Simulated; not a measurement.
Reactions of C₄H₈Sn, SMILES `C#[C][SnH]([CH3])[CH3]`.

Computed with an electronic-structure code on PBE0-D4/def2-TZVP structures; ΔE is electronic, products minus reactants. CCSD(T)/CBS adds triple-zeta CCSD(T) − MP2 to the extrapolated MP2 energy (def2 sets, frozen cores). This one scheme is used for every species, atoms too. DFT in def2-TZVPP. Open shells (•) are unrestricted, without spin–orbit coupling. Spin–orbit coupling would lower the free atoms: a little for C; strongly for Sn. Elements past krypton have def2 core potentials. For Ge, Sn outer-core shells are correlated without core-valence functions, so the limit isn't a true one: a few kJ/mol of doubt a bond, and 10 to 20 or more in all where bonds break to atoms. Scalar relativity is left out up to krypton. One conformer a species, not always the lowest.

```csv
reaction,ωB97X-V (kJ/mol),CCSD(T)/CBS(def2) (kJ/mol)
`C#[C][SnH]([CH3])[CH3]` + NH₃ → `C#CN` + `[CH3][SnH2][CH3]`,73,94
`C#[C][SnH]([CH3])[CH3]` + H₂ → `C#[C][SnH2][CH3]` + CH₄,-43,-32
`C#[C][SnH]([CH3])[CH3]` + `[CH3][GeH3]` → `C[CH2][GeH3]` + `C#[C][SnH2][CH3]`,36,44
`C#[C][SnH]([CH3])[CH3]` + H₂ → `[CH3][SnH2][CH3]` + `C#C`,3,11
`C#[C][SnH]([CH3])[CH3]` + H₂O → `[CH3][SnH]([CH3])[OH]` + `C#C`,-5,1
`C#[C][SnH]([CH3])[CH3]` + `[AlH3]` → `[CH3][SnH]([CH3])[AlH2]` + `C#C`,-10,-13
`C#[C][SnH]([CH3])[CH3]` → 4 C• + 8 H• + Sn•,4848,4867
`C#[C][SnH]([CH3])[CH3]` + SiH₄ → `[CH3][SnH]([CH3])[SiH3]` + `C#C`,1,1
`C#[C][SnH]([CH3])[CH3]` → `C#C[CH](C)[SnH3]`,68,83
`C#[C][SnH]([CH3])[CH3]` + HCl → `C#[C][SnH]([CH3])[Cl]` + CH₄,-120,-115
```

Largest T1 diagnostic: 0.013, for `C#C`.

Wall-clock times of runs on species here (2 to 14 atoms): PBE0-D4/def2-TZVPP single point (19 runs), 0.05 to 4 s each on 2 to 4 threads, plus one NVIDIA H100 GPU for 3 of the runs; PBE0-D4/def2-TZVP vibrational analysis (15 runs), 0.15 s to 3.1 min each on 2 to 4 threads. They ran on various AMD EPYC, Arm Neoverse and Intel Xeon processors (where recorded). Some hosts and some GPUs were shared, so the times are rough. The program was a development build.
